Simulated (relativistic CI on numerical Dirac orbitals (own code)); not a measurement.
Judd-Ofelt analysis for Bk⁶⁺

Calculated at this level of theory: Dirac-Coulomb-Breit CI, separate exchange-only KLI orbitals for each configuration, a model potential for QED, valence Slater integrals scaled by 0.75 (own radial code, finite nucleus).

Configuration 5f5 alone, in intermediate coupling. Take Ω₂ = 6.77, Ω₄ = 4.89, Ω₆ = 3.5 (10⁻²⁰ cm²) and refractive index n = 1.57 as given. A_ED = 64π⁴e²ν³ n(n² + 2)²/[27h(2J + 1)] Σ Ω_λ |U^λ|², in Gaussian units with ν in cm⁻¹, and A_MD is n³ times the free-ion magnetic-dipole rate; a dash marks a rate that is forbidden or under 2 % of the level's free-ion decay.

Emitting level 6H°_11/2 at 15717 cm⁻¹ (radiative decay alone: multiphonon quenching in a host is left out, and the level can lie too high or too low):

| To | ν (cm⁻¹) | U² squared | U⁴ squared | U⁶ squared | Free-ion A(M1) (s⁻¹) |
| --- | --- | --- | --- | --- | --- |
| 6H°_5/2 | 15717 | 0.0000 | 0.0099 | 0.3006 | - |
| 6H°_7/2 | 8931 | 0.0877 | 0.1864 | 0.0847 | - |
| 6F°_5/2 | 5083 | 0.0000 | 0.0445 | 0.1381 | - |
| 6F°_3/2 | 4356 | 0.0000 | 0.2775 | 0.0393 | - |
| 6H°_9/2 | 3700 | 0.2962 | 0.1888 | 0.0001 | 3.7 |
| 6F°_1/2 | 3247 | 0.0000 | 0.0000 | 0.2270 | - |

Give the rates, branching ratios and the radiative lifetime.

The rates are:

```json
{"To": "6H°_5/2", "λ (nm)": "636", "A_ED (s⁻¹)": "896", "A_MD (s⁻¹)": "0", "β (%)": "71.0"}
{"To": "6H°_7/2", "λ (nm)": "1120", "A_ED (s⁻¹)": "269", "A_MD (s⁻¹)": "0", "β (%)": "21.3"}
{"To": "6F°_5/2", "λ (nm)": "1967", "A_ED (s⁻¹)": "19.3", "A_MD (s⁻¹)": "0", "β (%)": "1.5"}
{"To": "6F°_3/2", "λ (nm)": "2296", "A_ED (s⁻¹)": "25.9", "A_MD (s⁻¹)": "0", "β (%)": "2.1"}
{"To": "6H°_9/2", "λ (nm)": "2703", "A_ED (s⁻¹)": "31.1", "A_MD (s⁻¹)": "14.3", "β (%)": "3.6"}
{"To": "6F°_1/2", "λ (nm)": "3080", "A_ED (s⁻¹)": "5.7", "A_MD (s⁻¹)": "0", "β (%)": "0.5"}
```

τ_rad = 7.93e-04 s. Computed level positions enter as ν³, so measured ones would change the rates. For the strongest line (636 nm) and an assumed effective width Δλ = 12 nm (300 cm⁻¹), the Füchtbauer-Ladenburg formula σ = λ⁴A/(8πcn²Δλ) gives a peak emission cross-section of 0.65 × 10⁻²⁰ cm². The line to 6H°_9/2 has a large U² element and is therefore hypersensitive to the surroundings through Ω₂.

The run behind this took 0.31 s on one thread (processor not recorded).
